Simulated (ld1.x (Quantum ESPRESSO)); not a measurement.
## Plane-wave convergence, PAW potential for boron (B)

```json
{
 "Element": "B (Z = 5)",
 "Generator": "ld1.x (Quantum ESPRESSO) 7.5",
 "Type": "PAW",
 "Functional": "LDA (PZ)",
 "Relativity": "non-relativistic",
 "Frozen core": "[He]",
 "Valence charge": "3",
 "Reference configuration": "2s1.5 2p0 (charge +1.5)",
 "Partial waves": "2s (bound): rcut 1.50, rcutus 1.60 bohr; 2s channel at -1.5 Ry: rcut 1.50, rcutus 1.60 bohr; 2p (bound, empty): rcut 1.90, rcutus 2.35 bohr; 2p channel at 0.95 Ry: rcut 1.90, rcutus 2.35 bohr; 3d channel at -0.1 Ry: rcut 2.20, rcutus 2.45 bohr; 3d channel at 0.45 Ry: rcut 2.20, rcutus 2.45 bohr",
 "Local potential": "all-electron potential smoothed inside 1.45 bohr (lloc = -2)",
 "Core correction": "Bessel-smoothed model core inside 1.65 bohr",
 "Augmentation charge": "BESSEL, radius 1.60 bohr"
}
```

The pseudo-atom Hamiltonian at the reference potential is diagonalised in spherical Bessel functions j_l(qr) that vanish at 20 bohr, with q² up to the cutoff. All-electron valence levels (Ry): 2s -1.8565, 2p -1.4205.

Problem. How do the lowest levels (Ry) of each channel move with the cutoff, and are there ghosts?

Solution.

| cutoff (Ry) | s #1 | p #1 | p #2 | d #1 | d #2 | f #1 | f #2 | Σ f·Δε (mRy) |
| --- | --- | --- | --- | --- | --- | --- | --- | --- |
| 8 | -1.8564 | -1.3968 | -0.4145 | -0.3521 | -0.1664 | -0.1430 | -0.0427 | 0.3 |
| 10 | -1.8564 | -1.4141 | -0.4162 | -0.3533 | -0.1668 | -0.1430 | -0.0427 | 0.3 |
| 12 | -1.8564 | -1.4192 | -0.4168 | -0.3538 | -0.1670 | -0.1430 | -0.0427 | 0.2 |
| 400 | -1.8566 | -1.4205 | -0.4179 | -0.3541 | -0.1671 | -0.1430 | -0.0427 | 0.0 |

Result: no extra level below or beside the all-electron valence levels (s, p, d, f tested); 10 mRy is reached at 6 Ry and 1 mRy at 8 Ry.

The cutoffs count occupied waves only; the empty 2p level needs 10 Ry at the loose tolerance.

Run time: the run behind this needed 1.4 s of wall time on one thread (processor not recorded).
